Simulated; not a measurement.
A set of 12 reactions (redistribution), with CCSD(T)/CBS values in kJ/mol:

```json
{"reaction": "`S[SiH](Cl)CCl` + `[CH3][Al]([OH])[CH2]F` → `FC[SiH](S)Cl` + `[CH3][Al]([OH])[CH2]Cl`", "ΔE": "-5.9"}
{"reaction": "`F[CH]([AlH2])[SiH2][SiH3]` + `[F][GeH2][SiH2][SiH3]` → `[SiH3][SiH2][GeH2][SiH2][SiH3]` + `F[CH](F)[AlH2]`", "ΔE": "65.3"}
{"reaction": "`CO[SiH2]CF` + `[SiH3]S[SiH2]S` → `CO[SiH2]S[SiH3]` + `FC[SiH2]S`", "ΔE": "-7.9"}
{"reaction": "`C[SiH2]P` + `CN1C[SiH2]1` → `PN1C[SiH2]1` + `C[SiH2]C`", "ΔE": "-42.7"}
{"reaction": "`[AlH2][SiH2][SiH2]Cl` + `CN[SiH3]` → `CN[SiH2][AlH2]` + `[SiH3][SiH2]Cl`", "ΔE": "48.6"}
{"reaction": "`B[O][AlH][BH2]` + `OC([SiH3])Cl` → `BC([SiH3])Cl` + `B[O][AlH][OH]`", "ΔE": "-276.5"}
{"reaction": "`[ZnH][O][SiH2]Br` + `[AlH2][NH][SiH3]` → `[AlH2][NH][SiH2]Br` + `[SiH3][O][ZnH]`", "ΔE": "9.9"}
{"reaction": "`C[SiH2][S][Ti]([Cl])([Cl])[Cl]` + `CC[Se]C` → `C[Se][Ti]([Cl])([Cl])[Cl]` + `CCS[SiH2]C`", "ΔE": "17.0"}
{"reaction": "`[Cl][AlH][GeH3]` + `[CH3][Ge]([OH])([OH])[SiH3]` → `[SiH3][AlH][Cl]` + `[CH3][Ge]([OH])([OH])[GeH3]`", "ΔE": "10.3"}
{"reaction": "`[CH3][Al]([CH3])[TeH]` + `F[C](F)(F)[SnH3]` → `[CH3][Al]([CH3])[SnH3]` + `FC(F)(F)[TeH]`", "ΔE": "103.0"}
{"reaction": "`O[SiH2]OP` + `O[CH2][Al]1[BH][CH2]1` → `[PH2][Al]1[BH][CH2]1` + `OCO[SiH2]O`", "ΔE": "-51.1"}
{"reaction": "`[OH][Ga]([SH])[SiH2]F` + `[CH3][SnH2][Cl]` → `[CH3][SnH2][SiH2]F` + `[OH][Ga]([SH])[Cl]`", "ΔE": "-23.2"}
```

Gas-phase electronic energies from the program, PBE0-D4/def2-TZVP geometries. CBS: MP2 limit from def2 TZ/QZ plus the TZ coupled-cluster correction, frozen cores. Functionals use def2-TZVPP. B3LYP here is the variant with VWN-RPA as its local correlation; programs differ in this. Elements past krypton have def2 core potentials. For Br, Ga, Ge, Se, Sn, Te, Ti outer-core shells are correlated without core-valence functions, which leaves a few kJ/mol of doubt a bond. Scalar relativity is left out up to krypton. Each species was taken in one conformer, which may not be the lowest. Close contacts that the SMILES don't draw, and that count in the energies: Cl···Al 2.60 Å in `[CH3][Al]([OH])[CH2]Cl`; Al···F 1.96 Å in `F[CH](F)[AlH2]`; Cl···Al 2.53 Å in `[AlH2][SiH2][SiH2]Cl`; H···Al 1.99 Å in `O[CH2][Al]1[BH][CH2]1`.

Q: Give the mean, mean absolute and largest difference (level minus CCSD(T)/CBS, kJ/mol) for: r2SCAN-D4, B3LYP-D4, ωB97X-V, ωB97M-V, B2PLYP, PBE, PBE0, B3LYP, HF/def2-TZVPP, SCS-MP2/def2-TZVPP, CCSD(T)/def2-TZVPP, HF/def2-QZVPP, HF/CBS(def2), MP2/CBS(def2). (An estimate is asked.)

A: Computed: 
```
             level  mean  mean absolute  largest
         r2SCAN-D4  -1.5            3.2     -7.5
          B3LYP-D4   0.4            2.6      6.6
           ωB97X-V   0.8            1.7     11.2
           ωB97M-V   0.7            1.8      5.8
            B2PLYP  -0.5            2.3      7.6
               PBE  -0.2            6.3     20.1
              PBE0  -0.3            4.1     14.1
             B3LYP   0.1            4.6    -10.8
     HF/def2-TZVPP   1.0            8.2     26.4
SCS-MP2/def2-TZVPP  -0.3            3.3      9.5
CCSD(T)/def2-TZVPP  -0.8            2.0     -5.9
     HF/def2-QZVPP   1.1            8.5     28.1
      HF/CBS(def2)   1.1            8.5     28.4
     MP2/CBS(def2)  -0.6            4.1    -17.9
```

The largest T1 diagnostic in the set is 0.025, for `C[Se][Ti]([Cl])([Cl])[Cl]` (customary mark 0.02).

CCSD(T)/CBS is a level of theory with its own doubt, and the functionals carry their triple-zeta basis error, so these figures describe this set and don't rank the functionals.

Wall-clock times of runs on species here (6 to 17 atoms): PBE0-D4/def2-TZVPP single point (48 runs), 0.9 to 13 s each on 2 to 4 threads, plus one NVIDIA H100 GPU for 6 of the runs; r2SCAN-D4/def2-TZVPP single point (48 runs), 1.6 to 17 s each on 2 to 4 threads, plus one NVIDIA H100 GPU for 6 of the runs; CCSD(T)/def2-QZVPP single point, 9 s on one NVIDIA H100 GPU, with 2 threads; wB97M-V/def2-TZVPP single point (48 runs), 3 to 25 s each on 2 to 4 threads, plus one NVIDIA H100 GPU for 6 of the runs; PBE0-D4/def2-TZVP relaxation (48 runs), 8.5 s to 3 min each on 2 to 4 threads, plus one NVIDIA H100 GPU for 6 of the runs; PBE0-D4/def2-TZVP vibrational analysis (31 runs), 35 s to 4.4 min each on 2 to 4 threads, plus one NVIDIA H100 GPU for 2 of the runs. They ran on various AMD EPYC, Arm Neoverse and Intel Xeon processors (where recorded). Some hosts and some GPUs were shared, and the program was a development build.
